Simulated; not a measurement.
Consider the ligand exchange at a Ga–F bond: `[F][GaH][SH]` + CH₃NH₂ → `C[NH][GaH][SH]` + H–F.

Program: an electronic-structure code. Geometries: PBE0-D4/def2-TZVP. ΔE: electronic, gas phase. CCSD(T)/CBS is the MP2 limit (def2-TZVPP, def2-QZVPP) plus CCSD(T) − MP2 in def2-TZVPP, frozen cores. This one scheme is used for every species. DFT in def2-TZVPP. B3LYP here is the variant with VWN-RPA as its local correlation; programs differ in this. HSE06 is defined as in plane-wave codes. For Ga outer-core shells are correlated without core-valence functions, which leaves a few kJ/mol of doubt a bond. Scalar relativity is left out up to krypton. Each species was taken in one conformer, which may not be the lowest.

`[F][GaH][SH]`:

Cartesian coordinates in Å:
```
F 0.568 -1.562 -0.621
Ga 0.480 0.178 -0.407
S -1.071 0.792 1.000
H 1.463 1.073 -1.197
H -1.441 -0.481 1.224
```

CH₃NH₂:

```xyz
7

C     0.335   -0.319    0.331
N    -0.267    0.701   -0.512
H    -0.296   -1.197    0.530
H     0.607    0.121    1.293
H     1.260   -0.671   -0.131
H    -1.121    1.049   -0.096
H    -0.517    0.316   -1.414
```

`C[NH][GaH][SH]`:

Z-matrix (Å, degrees):
```
C
N 1 1.444
H 1 1.097 2 112.4
H 1 1.097 2 112.3 3 -121.7
H 1 1.093 2 109.9 3 119.2
Ga 2 1.811 1 126.6 3 -118.9
H 2 1.007 1 113.5 3 61.0
S 6 2.206 2 118.0 1 179.9
H 6 1.554 2 121.1 1 -0.0
H 8 1.343 6 94.6 2 -0.0
```

H–F:

```xyz
2

F    -0.190   -0.408    0.095
H     0.190    0.408   -0.095
```

| level | ΔE (kcal/mol) | difference from CCSD(T)/CBS |
| --- | --- | --- |
| LDA (SPW92) | 9.6 | 0.1 |
| PBE-D4 | 11.8 | 2.3 |
| revPBE-D4 | 11.4 | 1.9 |
| BLYP-D4 | 12.9 | 3.4 |
| r2SCAN-D4 | 13.2 | 3.7 |
| B97M-V | 15.0 | 5.5 |
| PBE0-D4 | 11.5 | 2.0 |
| B3LYP-D4 | 12.6 | 3.1 |
| r2SCANh-D4 | 12.9 | 3.4 |
| HSE06-D4 | 11.5 | 2.0 |
| BHLYP-D4 | 13.0 | 3.5 |
| CAM-B3LYP-D4 | 13.2 | 3.7 |
| ωB97X-V | 13.4 | 3.9 |
| ωB97M-V | 12.9 | 3.4 |
| B2PLYP | 13.3 | 3.8 |
| PBE-QIDH | 11.4 | 1.9 |
| PBE | 13.3 | 3.8 |
| BLYP | 15.7 | 6.2 |
| r2SCAN | 13.6 | 4.1 |
| PBE0 | 12.8 | 3.3 |
| r2SCANh | 13.4 | 3.9 |
| HSE06 | 12.7 | 3.2 |
| BHLYP | 15.0 | 5.5 |
| CAM-B3LYP | 14.5 | 5.0 |
| LC-ωPBE | 13.2 | 3.7 |
| RPA@PBE/def2-TZVPP | 10.8 | 1.3 |
| HF/def2-SVP | 17.4 | 7.9 |
| CCSD/def2-SVP | 14.3 | 4.8 |
| CCSD(T)/def2-SVP | 13.7 | 4.2 |
| HF/def2-TZVPP | 16.7 | 7.2 |
| MP2/def2-TZVPP | 9.7 | 0.2 |
| SCS-MP2/def2-TZVPP | 11.4 | 1.9 |
| CCSD/def2-TZVPP | 11.3 | 1.8 |
| CCSD(T)/def2-TZVPP | 10.6 | 1.1 |
| HF/def2-QZVPP | 17.0 | 7.5 |
| MP2/def2-QZVPP | 9.1 | -0.4 |
| SCS-MP2/def2-QZVPP | 11.0 | 1.5 |
| HF/CBS(def2) | 17.1 | 7.6 |
| MP2/CBS(def2) | 8.5 | -1.0 |
| CCSD/CBS(def2) | 10.2 | 0.7 |
| CCSD(T)/CBS | 9.5 | 0 |

Largest T1 diagnostic among the species: 0.014.

In def2-TZVPP, CCSD(T) changes the Hartree–Fock value by −6.1 kcal/mol (the triples alone add −0.7 kcal/mol) and MP2 changes it by −7.0 kcal/mol. The D4 term adds −2.3 kcal/mol with B3LYP and −1.3 kcal/mol with PBE0; it sums over pairs of atoms, weighted by their polarisabilities, and B3LYP, whose exchange is more repulsive, gets the larger term.

CCSD(T)/CBS has its own doubt, a few kJ/mol and more with outer-core shells, so smaller differences from it don't rank the levels.

Wall-clock times of runs on species here (2 to 10 atoms): revPBE-D4/def2-TZVPP single point (4 runs), 0.15 to 2.4 s each on 2 to 4 threads; CCSD(T)/def2-SVP single point (4 runs), 0.15 to 6.5 s each on 2 to 4 threads; r2SCAN-D4/def2-TZVPP single point (4 runs), 0.5 to 5.5 s each on 2 to 4 threads; wB97X-V/def2-TZVPP single point (4 runs), 0.4 to 8 s each on 2 to 4 threads; CCSD(T)/def2-QZVPP single point (2 runs), 0.75 to 17 s each on 2 threads, plus one NVIDIA H100 GPU for one of the runs; PBE0-D4/def2-TZVP vibrational analysis (4 runs), 1.2 s to 2.7 min each on 2 to 4 threads. The processor was Intel Xeon Platinum 8488C (where recorded). Some hosts and some GPUs were shared, so the times are rough. The program was a development build.
